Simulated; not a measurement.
Results of a calculation; reference values are marked as such.
Pd+, configuration [Kr] 4d9 (the NIST ground configuration).

Level of theory: Dirac Kohn-Sham, PBEsol, spin-unpolarised, spherical densities, point nucleus; open shells are shared between the two j in proportion to 2j + 1; speed of light set to 1370.36 atomic units (10 times the physical value, a model run) (a radial shooting solver on a logarithmic mesh with Libxc functionals).

Energy parts (hartree):
| part | energy |
|---|---|
| total | -4938.14234 |
| kinetic | 4937.81763 |
| electron-nucleus | -11750.87510 |
| Hartree | 2013.10382 |
| exchange-correlation | -138.18868 |

Orbitals (lengths in bohr, moments of r in powers of bohr; <r^-3> diverges for s and p1/2):
\begin{tabular}{lrrrrr}
orbital & occ. & eigenvalue (hartree) & <r^-3> & <r^4> & <1/r> \\ \hline
1s1/2 & 2 & -861.3825 & - & 5.444e-06 & 45.49 \\
2s1/2 & 2 & -123.6443 & - & 0.001005 & 10.33 \\
2p1/2 & 2 & -114.8867 & - & 0.0006653 & 10.33 \\
2p3/2 & 4 & -114.8320 & 3098 & 0.0006662 & 10.33 \\
3s1/2 & 2 & -22.51328 & - & 0.04716 & 3.657 \\
3p1/2 & 2 & -19.01378 & - & 0.04718 & 3.573 \\
3p3/2 & 4 & -19.00431 & 538.4 & 0.04723 & 3.572 \\
3d3/2 & 4 & -12.54139 & 83.23 & 0.04352 & 3.415 \\
3d5/2 & 6 & -12.53935 & 83.19 & 0.04354 & 3.415 \\
4s1/2 & 2 & -3.30801 & - & 1.764 & 1.402 \\
4p1/2 & 2 & -2.22822 & - & 2.586 & 1.284 \\
4p3/2 & 4 & -2.22670 & 86.58 & 2.590 & 1.283 \\
4d3/2 & 3.6 & -0.54499 & 7.494 & 13.75 & 0.9381 \\
4d5/2 & 5.4 & -0.54481 & 7.489 & 13.75 & 0.9380 \\
5s1/2 & 0 & -0.37837 & - & 165.6 & 0.4246 \\
5p1/2 & 0 & -0.21888 & - & 475.7 & 0.3267 \\
5p3/2 & 0 & -0.21880 & 4.757 & 476.3 & 0.3266 \\
\end{tabular}

The highest occupied level is 4d5/2 at -14.825 eV. The density falls to 0.001 e/bohr^3 at r = 3.63 bohr.

Timing: the calculation behind this took 0.13 s (wall time) on one thread (processor not recorded).
